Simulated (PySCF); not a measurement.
Isomers of C10H16, from PySCF, PBE0-D3(BJ)/def2-SVP geometry optimisation, gas phase. One conformer each, no zero-point energy, no frequencies.

Question: Which isomer lies lowest at this level?
A. `[CH3:1][C:2]1=[C:3]=[CH:4][CH2:5][CH2:6][CH2:7][CH2:8][CH2:9][CH2:10]1` with C3–C4–C5–C6 90°, C4–C5–C6–C7 -92°, C5–C6–C7–C8 46°, C6–C7–C8–C9 61°: A = 1994, B = 1046, C = 782.6 MHz, dipole 0.54 D
B. `[CH2:1]=[C:2]([CH3:3])[C@@H:4]1[CH2:5][CH:6]=[C:7]([CH3:8])[CH2:9][CH2:10]1` with C1–C2–C4–C5 -111°, C2–C4–C5–C6 -172°, C4–C5–C6–C7 15°, C6–C7–C9–C10 14°, C7–C9–C10–C4 -46°: A = 3073, B = 718.3, C = 680.9 MHz, dipole 0.62 D
C. `[CH2:1]=[CH:2][C@@H:3]1[CH2:4][C@@H:5]2[CH2:6][CH2:7][CH2:8][C@H:9]1[CH2:10]2` with C1–C2–C3–C4 -9°: A = 2030, B = 1194, C = 1145 MHz, dipole 0.36 D
D. `[CH3:1][CH2:2][C@@:3]12[CH:4]=[CH:5][C@@H:6]([CH2:7]1)[C@H:8]([CH3:9])[CH2:10]2` with C1–C2–C3–C4 65°: A = 2365, B = 1058, C = 964.1 MHz, dipole 0.32 D
E. `[CH2:1]=[CH:2][C@:3]12[CH2:4][CH2:5][C@:6]([CH2:7][CH3:8])([CH2:9]1)[CH2:10]2` with C1–C2–C3–C4 -121°, C5–C6–C7–C8 63°: A = 2767, B = 867.4, C = 795.7 MHz, dipole 0.47 D

Answer: C. That is `C=C[C@@H]1C[C@@H]2CCC[C@H]1C2`, 6.6 kcal/mol below the next.

```tsv
SMILES	mapped SMILES	E (Eh)	relative (kcal/mol)	relative (kJ/mol)	dipole (D)
C=C[C@@H]1C[C@@H]2CCC[C@H]1C2	[CH2:1]=[CH:2][C@@H:3]1[CH2:4][C@@H:5]2[CH2:6][CH2:7][CH2:8][C@H:9]1[CH2:10]2	-389.96300	0.0	0.0	0.36
CC[C@@]12C=C[C@@H](C1)[C@H](C)C2	[CH3:1][CH2:2][C@@:3]12[CH:4]=[CH:5][C@@H:6]([CH2:7]1)[C@H:8]([CH3:9])[CH2:10]2	-389.95242	6.6	27.8	0.32
C=C(C)[C@@H]1CC=C(C)CC1	[CH2:1]=[C:2]([CH3:3])[C@@H:4]1[CH2:5][CH:6]=[C:7]([CH3:8])[CH2:9][CH2:10]1	-389.94576	10.8	45.3	0.62
C=C[C@]12CC[C@](CC)(C1)C2	[CH2:1]=[CH:2][C@:3]12[CH2:4][CH2:5][C@:6]([CH2:7][CH3:8])([CH2:9]1)[CH2:10]2	-389.92633	23.0	96.3	0.47
CC1=C=CCCCCCC1	[CH3:1][C:2]1=[C:3]=[CH:4][CH2:5][CH2:6][CH2:7][CH2:8][CH2:9][CH2:10]1	-389.91412	30.7	128.3	0.54
```

As drawn, the highest has cumulated double bonds, which the lowest lacks.

Time and hardware: 5 timed runs behind this (PBE0-D3(BJ)/def2-SVP geometry optimisation; inputs of 26 atoms) needed 1.9 to 6.4 min of wall time each (median 2.8 min), on one thread of Arm Neoverse N1 or Arm Neoverse V1 (where recorded). Some hosts were shared, so the times are rough.
